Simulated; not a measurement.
At49+, 36 electrons, occupied as [Kr].

Method: scalar-relativistic Kohn-Sham, PBEsol, spin-polarised, spherical densities, finite nucleus; Fermi nuclear charge, rms radius 5.5391 fm; computed with a radial shooting solver on a logarithmic mesh with Libxc functionals.

Energy parts (eV):
part                       energy
total                  -575066.22
kinetic                 662950.29
electron-nucleus      -1341823.50
Hartree                 112052.75
exchange-correlation     -8245.75

Orbitals (lengths in bohr, moments of r in powers of bohr; r(90%) holds 90 % of the orbital's charge):
| orbital | occ. | eigenvalue (eV) | <r^4> | r(90%) | <r> |
|---|---|---|---|---|---|
| 1s | 2 | -98373.41 | 2.957e-07 | 0.0281 | 0.01529 |
| 2s | 2 | -19918.52 | 0.00004180 | 0.100 | 0.06427 |
| 2p | 6 | -17331.94 | 0.00003546 | 0.0959 | 0.05877 |
| 3s | 2 | -6684.980 | 0.001404 | 0.240 | 0.1638 |
| 3p | 6 | -5945.917 | 0.001559 | 0.247 | 0.1656 |
| 3d | 10 | -5249.147 | 0.001156 | 0.230 | 0.1495 |
| 4s | 2 | -3142.981 | 0.02037 | 0.464 | 0.3284 |
| 4p | 6 | -2868.261 | 0.02410 | 0.485 | 0.3403 |

The highest occupied level is 4p at -2868.3 eV. Summed over all electrons, <r^2> = 1.577 bohr^2, which gives a Langevin (diamagnetic) susceptibility term of -1.25 x 10^-6 cm^3/mol.

Run time: the run behind this needed 0.23 s of wall time on one thread (processor not recorded).
